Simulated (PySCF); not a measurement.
**Computed structure and properties of [LrCl2]+**

System: [LrCl2]+ (singlet); start: template (C2v). Method: PySCF 2.14.0, RKS PBE0, Lr Stuttgart RSC 1997 with ECP60, Cl def2-SVP; non-relativistic Hamiltonian with scalar-relativistic core potentials where named; density fitting; no spin-orbit coupling.

Input of the relaxation:

```python
mol = gto.M(atom='''
Lr     0.00000     0.00000    -0.22196
Cl     2.35480    -0.00000     0.83184
Cl    -2.35480     0.00000     0.83184''',
    basis={'Lr': 'Stuttgart RSC 1997', 'Cl': 'def2-SVP'},
    ecp={'Lr': 'Stuttgart RSC 1997'},
    charge=1, spin=0)
mf = dft.RKS(mol, xc='PBE0')
mf.grids.atom_grid = (50, 194)  # f atoms: unpruned, at least (60, 302)
mf = mf.density_fit()  # fitting sets: Lr AutoAux, Cl def2-universal-JKFIT
mf.conv_tol = 1e-08; mf.max_cycle = 55
mf.kernel(dm0)  # dm0: converged density of the start geometry
# quasi-Newton relaxation in Cartesian coordinates to a largest gradient under 0.00045 Eh/bohr, steps kept in the point group
```

Run from Python with OMP_NUM_THREADS=2; the lines above give its settings. Where DIIS fails, smearing, a level shift and second-order steps follow.
It took 79 s on 2 threads of Intel(R) Xeon(R) Platinum 8259CL CPU @ 2.50GHz (Skylake/Cascade Lake), with other jobs on the host, from the converged density of the start.

Course of the relaxation:

| step | energy above end (eV) | largest force component within the symmetry (eV/Å) |
| --- | --- | --- |
| 0 | 0.8151 | 2.384 |
| 1 | 0.2478 | 1.011 |
| 2 | 0.0937 | 0.775 |
| 3 | 0.0100 | 0.184 |
| 4 | 0.0021 | 0.244 |
| 5 | 0.0000 | 0.009 |
| 6 | 0.0000 | 0.001 |

Relaxed geometry (C2v):

```xyz
3

Lr    0.0000    0.0000   -0.4363
Cl    1.8927    0.0000    0.9390
Cl   -1.8927    0.0000    0.9390
```

| contact | Å |
| --- | --- |
| Lr1–Cl2 (Cl) | 2.340 |
| Lr1–Cl3 (Cl) | 2.340 |

On the finer grid (75, 302):

```json
{
 "HOMO": "-14.01 eV",
 "LUMO": "-8.83 eV",
 "Dipole about the centre of mass": "5.48 D",
 "Set of Mulliken populations of Lr1 outside the core potential": "s 4.39, p 12.25, d 11.05, f 14.09",
 "D3(BJ) dispersion energy (not in the energies)": "-0.079 eV"
}
```

```tsv
atom	Mulliken (e)	Löwdin (e)	spin (e)
Lr1	1.22	0.20	0.00
Cl2	-0.11	0.40	0.00
Cl3	-0.11	0.40	0.00
```

On the grid (50, 194), as all that follows. Harmonic modes: a minimum; lowest 98 cm⁻¹ (negative: unstable), highest 392 cm⁻¹, zero-point energy 0.055 eV.

Taking off one Cl (charge -1, singlet; the rest: singlet) in vacuum, both parts rigid, costs 15.48 eV; the small basis without counterpoise inflates it. Most of it is the attraction of opposite charges; other ways to part are cheaper, and one spin state was tried for the rest.

Rigid scan of Cl along the line from its metal:

```csv
distance to Cl2 (Å),energy (eV)
2.04,1.185
2.14,0.455
2.24,0.099
2.34,0.000
2.44,0.076
2.54,0.267
2.74,0.846
3.04,1.873
3.44,3.101
3.94,4.205
```

One start shape was tried, so this needn't be the lowest isomer.

No other spin state of this charge was computed.
